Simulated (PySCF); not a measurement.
This PySCF input asks for the NMR shieldings of `COB(Br)C(C)(C)C`, C5H12BBrO; the geometry comes from GFN2-xTB.

```python
import basis_set_exchange as bse
import numpy as np
from pyscf import gto, dft
from pyscf.prop import nmr

atoms = """
C     3.109481    0.232230   -0.366198
O     1.768711   -0.138269   -0.144788
B     0.670243    0.570227   -0.271272
Br    0.739523    2.404187   -0.841457
C    -0.757461   -0.081154    0.080757
C    -1.761645    0.136098   -1.063917
C    -0.627165   -1.588011    0.341564
C    -1.318659    0.590951    1.348418
H     3.584265   -0.557114   -0.950171
H     3.611530    0.317083    0.599758
H     3.188206    1.184232   -0.898544
H    -2.726948   -0.291628   -0.800046
H    -1.414098   -0.342067   -1.978330
H    -1.904427    1.196119   -1.264677
H     0.086290   -1.777271    1.139840
H    -0.278176   -2.101454   -0.551432
H    -1.589469   -2.007732    0.627781
H    -2.293176    0.171371    1.591365
H    -0.654871    0.429679    2.196384
H    -1.437304    1.663201    1.201930
"""
names = dict.fromkeys(["C", "O", "B", "Br", "H"], "pcSseg-1")
basis = {el: gto.basis.parse(bse.get_basis(n, elements=[el], fmt="nwchem")) for el, n in names.items()}
mol = gto.M(atom=atoms, basis=basis, charge=0, verbose=0)
mf = dft.RKS(mol, xc="PBE0")
mf.grids.level = 2
mf.grids.alignment = dft.numint.BLKSIZE   # the property module wants whole blocks of grid points
mf.conv_tol = 1e-9
mf.kernel()

calc = nmr.RKS(mf)   # GIAO
C = mf.mo_coeff
Co = C[:, mf.mo_occ > 0]
resp = mf.gen_response(singlet=True, hermi=2)
def vind(x):   # induced exchange potential for any number of trial vectors
    d = np.einsum("pi,xij,qj->xpq", C, 2 * x.reshape(-1, C.shape[1], Co.shape[1]), Co, optimize=True)
    return np.einsum("xpq,pi,qj->xij", resp(d - d.transpose(0, 2, 1)), C, Co, optimize=True).ravel()
mo1, _ = nmr.rhf.solve_mo1(calc, with_cphf=vind)
sigma = calc.kernel(mo1)
for i, s in enumerate(sigma):   # ppm
    w = np.linalg.eigvalsh((s + s.T) / 2)
    print("%2d %-2s iso %8.1f  s11 %8.1f  s22 %8.1f  s33 %8.1f" % (i, mol.atom_pure_symbol(i), w.mean(), *w))
```

Q: What does it print?

A: 
```
 0 C  iso    128.9  s11    101.4  s22    103.2  s33    182.2
 1 O  iso    162.2  s11    -26.4  s22    177.1  s33    335.9
 2 B  iso     55.8  s11     32.9  s22     60.9  s33     73.6
 3 Br iso   2499.0  s11   1976.4  s22   2695.0  s33   2825.5
 4 C  iso    157.4  s11    143.1  s22    158.7  s33    170.3
 5 C  iso    156.4  s11    137.8  s22    148.3  s33    183.1
 6 C  iso    158.7  s11    144.3  s22    147.7  s33    184.1
 7 C  iso    156.9  s11    139.4  s22    146.6  s33    184.8
 8 H  iso     27.6  s11     23.2  s22     25.5  s33     34.3
 9 H  iso     27.7  s11     23.6  s22     25.0  s33     34.5
10 H  iso     26.9  s11     21.2  s22     27.3  s33     32.1
11 H  iso     31.0  s11     27.3  s22     28.6  s33     37.2
12 H  iso     30.8  s11     27.2  s22     28.0  s33     37.1
13 H  iso     30.1  s11     24.7  s22     31.2  s33     34.3
14 H  iso     30.3  s11     25.8  s22     28.8  s33     36.3
15 H  iso     30.6  s11     26.7  s22     28.2  s33     36.9
16 H  iso     31.1  s11     27.1  s22     28.9  s33     37.3
17 H  iso     31.0  s11     27.4  s22     28.3  s33     37.2
18 H  iso     30.8  s11     27.0  s22     28.2  s33     37.2
19 H  iso     30.3  s11     25.1  s22     30.9  s33     34.9
```

These numbers come from an equivalent density-fitted implementation of the same equations, which agrees with the script to about 0.01 ppm for H and up to a few tenths of a ppm for heavy atoms, so last digits may differ.

Relativistic effects, spin–orbit coupling among them, are left out; they matter for Br and for the light atoms bonded to it.

Size and cost of the density-fitted run: 220 basis functions, 89 s wall time on 1 thread of an Arm Neoverse N1, shared host; peak memory 1.1 GiB.
